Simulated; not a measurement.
The same path of C2H7B + H2S (13 atoms, charge 0, multiplicity 1) was run twice with different band settings. Lost on the way: B1–H2, S11–H13. Made: B1–S11, H2–H13.

Theory: RHF/6-31G*.

Relaxed end points:

```xyz
13
Properties=species:S:1:pos:R:3
B -0.032 -0.443 -0.238
H -0.088 -0.843 0.891
C 1.393 -0.248 -0.892
H 1.733 -1.232 -1.227
H 1.396 0.400 -1.764
H 2.143 0.103 -0.188
C -1.395 -0.249 -1.015
H -1.882 -1.220 -1.125
H -2.089 0.361 -0.439
H -1.294 0.187 -2.004
S -0.074 2.949 1.697
H 1.233 3.085 1.880
H -0.253 2.215 2.787
```

```xyz
13
Properties=species:S:1:pos:R:3
B -0.012 0.904 -0.581
H -0.061 -1.192 3.233
C 1.378 0.181 -0.808
H 1.284 -0.900 -0.737
H 1.711 0.394 -1.826
H 2.171 0.501 -0.139
C -1.364 0.247 -1.080
H -1.580 -0.625 -0.463
H -2.231 0.899 -1.041
H -1.260 -0.122 -2.099
S -0.136 2.526 0.236
H 1.139 2.744 0.537
H -0.249 -0.494 3.130
```

Common settings: movable images 5; climbing image yes; optimiser quadratic models (default); start path through a guess of the saddle point; force threshold 0.05 eV/Å; iteration limit 60; end points relaxed.

| run | spring |
| --- | --- |
| 1 | 5.0 eV/Å² |
| 2 | 2.0 to 10.0 eV/Å², energy-weighted |

Question: What does each run give, and how far can it be trusted?

Answer: Run 1: converged after 16 iterations, highest image 1.728 eV above the first end. Neighbouring images differ by up to 1.9 eV, so the band resolves the path poorly. A vibrational analysis at the climbing image gives one clearly imaginary mode, 1514i cm⁻¹: a first-order saddle point.
Run 2: converged after 11 iterations, highest image 1.728 eV above the first end. Another band between the same ends (5 images) ends at a top of the same energy, where a vibrational analysis finds 1 clearly imaginary mode.
The orbitals stay closed-shell, which can raise the energy where a bond breaks towards radicals; this wasn't checked here.

Run times: 5 timed runs behind this took 31 s to 2.6 min of wall time each (median 1.8 min), on one thread of Arm Neoverse V1. Launch command: `dft run input.yaml --threads 1 --pin off --max-ram 2048MiB --backend cpu --events-out ev --progress --plain --runs-dir out`. The hosts were shared with other jobs. The program was a development build.
